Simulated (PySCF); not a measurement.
Identify the unknown among the candidates.

All candidates are C7H8O.

- UV, first state: lowest singlet excitation: 5.67 eV (219 nm, f = 0.303) [TDDFT CAM-B3LYP/def2-SVPD]
- Rotational structure: rotational constants A, B, C: 4.784, 1.568, 1.190 GHz [GFN2-xTB]
- NMR, other nuclei: isotropic shieldings of nuclei other than C and H, by class: 40 (1 O) ppm [GIAO PBE0/pcSseg-1]
- Triplet: lowest triplet excitation (Tamm–Dancoff): 3.47 eV [TDA CAM-B3LYP/def2-SVPD]
- Polarisability: 84.2 au [CAM-B3LYP/def2-SVPD]
- 13C NMR: chemical shifts (computed TMS as zero) by class: 148.3 (1 C), 144.1 (1 C), 142.4 (1 C), 134.5 (1 C), 116.1 (1 C), 114.4 (1 C), 23.5 (1 C) ppm [GIAO PBE0/pcSseg-1]
- 1H NMR: chemical shifts (computed TMS as zero) by class: 7.47 (1 H), 7.46 (1 H), 6.97 (1 H), 5.66 (1 H), 5.32 (1 H), 2.13 (3 H) ppm [GIAO PBE0/pcSseg-1]
- Dipole: 0.38 D [CAM-B3LYP/def2-SVPD]

The electronic properties come from PySCF, for the isolated species, density fitting. Levels stand in brackets. One conformer (not necessarily the lowest) at the GFN2-xTB geometry, without solvent, vibrations or thermal averaging. Each NMR value is the plain mean over a class of atoms that symmetry, rotation or inversion makes alike.

Question: Which candidate is it?
A. `C=C(C)c1ccoc1`
B. `O=CC#CC1CCC1`
C. `C/C=C\c1ccoc1`

Answer: A. It is `C=C(C)c1ccoc1`. Numbering: `[CH2:1]=[C:2]([CH3:3])[c:4]1[cH:5][cH:6][o:7][cH:8]1`. Its formula, C7H8O, gives 4 degrees of unsaturation: 1 ring and 3 π bonds in the structure found (Kekulé form). 7 carbons fall into 7 classes; from least to most shielded: aromatic CH next to a ring oxygen [C6] (148.3 ppm), aromatic CH next to a ring oxygen [C8] (144.1 ppm), fully substituted alkene carbon [C2] (142.4 ppm), substituted aromatic carbon [C4] (134.5 ppm), terminal =CH2 carbon [C1] (116.1 ppm), aromatic CH carbon [C5] (114.4 ppm), allylic carbon [C3] (23.5 ppm). Hydrogen classes from least to most shielded: 1 H on an aromatic CH next to a ring oxygen, C8 (7.47 ppm), 1 H on an aromatic CH next to a ring oxygen, C6 (7.46 ppm), 1 H on an aromatic CH carbon, C5 (6.97 ppm), 1 H on a terminal =CH2 carbon, C1 (5.66 ppm), 1 H on a terminal =CH2 carbon, C1 (5.32 ppm), 3 H on an allylic carbon, C3 (2.13 ppm). The other shieldings belong to: 40 ppm, furan-type oxygen [O7]. The optimised geometry has point group Cs and is an asymmetric top.

The others, at the same levels:
- `O=CC#CC1CCC1` fails: it has 6 carbon classes against 7; its computed 13C shifts are 181.2 (1 C), 110.2 (1 C), 88.5 (1 C), 28.9 (2 C), 23.5 (1 C), 18.1 (1 C) ppm, 1H shifts are 9.56 (1 H), 3.22 (1 H), 2.41 (2 H), 2.36 (2 H), 2.11 (1 H), 2.05 (1 H) ppm and rotational constant A is 6.416 GHz (against 4.784 GHz).
- `C/C=C\c1ccoc1` fails: its computed 13C shifts are 147.0 (1 C), 145.1 (1 C), 133.2 (1 C), 130.5 (1 C), 129.5 (1 C), 119.7 (1 C), 18.7 (1 C) ppm, 1H shifts are 7.55 (1 H), 7.50 (1 H), 6.65 (1 H), 6.62 (1 H), 6.18 (1 H), 1.92 (3 H) ppm and lowest singlet excitation is 5.44 eV (228 nm, f = 0.141) (against 5.67 eV).

Each candidate is one conformer, not necessarily the lowest. The conformers computed, where there is a choice (atom-mapped SMILES and torsion angles):
- `[CH2:1]=[C:2]([CH3:3])[c:4]1[cH:5][cH:6][o:7][cH:8]1`: C1–C2–C4–C5 0°
- `[CH3:1]/[CH:2]=[CH:3]\[c:4]1[cH:5][cH:6][o:7][cH:8]1`: C2–C3–C4–C5 179°

Wall-clock times with 16 atoms in the input: PBE0/pcSseg-1 NMR shielding (3 runs), 23 to 35 s each; TDDFT PBE0/def2-SVPD, 45 s; TDDFT CAM-B3LYP/def2-SVPD (2 runs), 55 to 86 s each. They ran on one thread of Arm Neoverse N1 or Arm Neoverse V1 (where recorded). Each time covers all that its run computed. Some hosts were shared, so the times are rough.
